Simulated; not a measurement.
PBE against PBE0 for [GeI2]+. Each level is taken at its own relaxed geometries (where no basis is named, def2-TZVP with def2 ECPs; DFT functionals carry a dispersion term only where D3 is named).

The structure compared is the lowest at PBE0 among those that both levels reach and that pass the checks made (modes over 15 cm⁻¹, clear bonding, no singlet with degenerate open orbitals and, where defined, T1 under 0.022 for singlets or 0.03 for open shells and <S²> within 0.1 of the pure value). Its geometry at PBE:

```xyz
3

Ge    -0.0100    -0.0084     0.8010
I      1.1224    -1.8555    -0.4062
I     -1.1126     1.8639    -0.3948
```
Charge +1, spin multiplicity 2.

```json
[
 {"quantity": "mean I–Ge bond of the doublet (Å)", "PBE": "2.480", "r2SCAN": "2.448", "B3LYP (VWN5)": "2.484", "PBE0": "…"},
 {"quantity": "highest mode of the doublet (cm⁻¹)", "PBE": "272", "r2SCAN": "291", "B3LYP (VWN5)": "265", "PBE0": "…"},
 {"quantity": "harmonic zero-point energy of the doublet (kcal/mol)", "PBE": "0.76", "r2SCAN": "0.82", "B3LYP (VWN5)": "0.75", "PBE0": "…"}
]
```

**Question.** Estimate the withheld PBE0 values from the levels shown.

**Answer.** 
- mean I–Ge bond of the doublet (Å), PBE0: 2.445
- highest mode of the doublet (cm⁻¹), PBE0: 294
- harmonic zero-point energy of the doublet (kcal/mol), PBE0: 0.83

PBE − PBE0: mean I–Ge bond of the doublet (Å) +0.035; highest mode of the doublet (cm⁻¹) -22; harmonic zero-point energy of the doublet (kcal/mol) -0.06.

Open shells are unrestricted. Only some starts were tried; other isomers or loose complexes may lie lower. Multiplicity 4 is left out (borderline bonding at PBE0). Modes are matched by rank, not by symmetry. The multiplicity alone is fixed; the levels may sit in different spatial states. 

PBE0 is itself an approximate functional, so these are differences between two approximations. Differences are taken before rounding.
Like structures have the same bonds, angles within 12° and torsions within 30°; open shells and d-metal species must also agree within 0.045 Å and 12 % in the top mode, and such a diatomic may not be both longer by over 0.015 Å and stiffer by over 3 % at one level, to screen out the grossest mismatches of electronic state.
Spin–orbit coupling is left out, which matters for heavy atoms.
Bonds are judged by distance (1.2 times the sum of covalent radii, 1.32 for bridging hydrogen, 1.5 where pieces are held stiffly; atoms across a flat four-ring of two O, N, S or halogen bridges, and doubly bridged s-block atoms, are not joined).
